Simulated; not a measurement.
Consider the substitution at a C–I bond: `OB(O)CI` + H–F → `OB(O)CF` + HI.

Calculated with an electronic-structure code (gas phase, PBE0-D4/def2-TZVP geometries, no zero-point term in ΔE). CCSD(T)/CBS is the MP2 limit (def2-TZVPP, def2-QZVPP) plus CCSD(T) − MP2 in def2-TZVPP, frozen cores. This one scheme is used for every species. Functionals use def2-TZVPP. B3LYP here is the variant with VWN-RPA as its local correlation; programs differ in this. Elements past krypton have def2 core potentials. For I outer-core shells are correlated without core-valence functions, which leaves a few kJ/mol of doubt a bond. One conformer a species, not always the lowest.

(1) Is it downhill or uphill in electronic energy at CCSD(T)/CBS, and by how much? (An estimate is asked.)

(2) What do these levels give: LDA (SPW92), revPBE-D4, BLYP-D4, B3LYP-D4, r2SCAN0-D4, BHLYP-D4, ωB97M-V, PBE-QIDH, B3LYP, r2SCAN0, CCSD(T)/def2-SVP, SCS-MP2/def2-QZVPP? (An estimate is asked.)

(3) What do rigid-rotor, harmonic-oscillator terms from PBE0-D4/def2-TZVP frequencies (298.15 K, 1 bar) make of the CCSD(T)/CBS value? (An estimate is asked.)

Largest T1 diagnostic among the species: 0.012.

Answers

(1) The program gave: Uphill: ΔE = +0.77 eV.

(2) The calculation gave: LDA (SPW92) 0.54, revPBE-D4 0.66, BLYP-D4 0.58, B3LYP-D4 0.57, r2SCAN0-D4 0.60, BHLYP-D4 0.56, ωB97M-V 0.57, PBE-QIDH 0.68, B3LYP 0.47, r2SCAN0 0.59, CCSD(T)/def2-SVP 0.41, SCS-MP2/def2-QZVPP 0.77 eV.

(3) The calculation gave: ΔZPE = -0.06 eV, ΔH = +0.70 eV, ΔS = 4 J/(mol·K), ΔG = +0.69 eV.

The D4 term adds +0.10 eV with B3LYP and +0.06 eV with PBE0; it sums over pairs of atoms, weighted by their polarisabilities, and B3LYP, whose exchange is more repulsive, gets the larger term. In def2-TZVPP, CCSD(T) changes the Hartree–Fock value by +0.29 eV (the triples alone add +0.05 eV) and MP2 changes it by +0.45 eV.

Wall-clock times of runs on species here (2 to 9 atoms): revPBE-D4/def2-TZVPP single point (4 runs), 0.15 to 2.4 s each; r2SCAN0-D4/def2-TZVPP single point (4 runs), 0.45 to 6 s each; CCSD(T)/def2-SVP single point (4 runs), 0.15 to 9.6 s each; PBE0-D4/def2-TZVP vibrational analysis (4 runs), 1.2 s to 2.5 min each. They ran on 2 to 4 threads of Arm Neoverse V1 or virtual AMD Turin (where recorded). Some hosts were shared, so the times are rough. The program was a development build.
